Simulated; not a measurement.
Results of a calculation; reference values are marked as such.
Removal energies from the hassium ion Hs7+, [Rn] 5f14 6d1, by Delta-SCF beside the eigenvalue of the level emptied. Code: a radial shooting solver on a logarithmic mesh with Libxc functionals. Model: scalar-relativistic Kohn-Sham, LDA (Slater exchange, Perdew-Wang correlation), spin-polarised, spherical densities, finite nucleus; Fermi nuclear charge, rms radius of each element as measured or else 0.836 A^(1/3) + 0.57 fm. Open shells are filled with parallel spins first.

\begin{tabular}{lrrr}
removed from & final configuration & Delta-SCF (eV) & -eigenvalue (eV) \\ \hline
6d & [Rn] 5f14 & 91.033 & 84.258 \\
6p & [Hg] 5f14 6p5 6d1 & 141.09 & 132.74 \\
5f & [Rn] 5f13 6d1 & 143.14 & 131.59 \\
6s & [Xe] 4f14 5d10 5f14 6s1 6p6 6d1 & 202.39 & 192.72 \\
\end{tabular}

Time and hardware: 5 timed runs behind this took 0.42 to 0.45 s of wall time each (median 0.44 s), on one thread (processor not recorded).
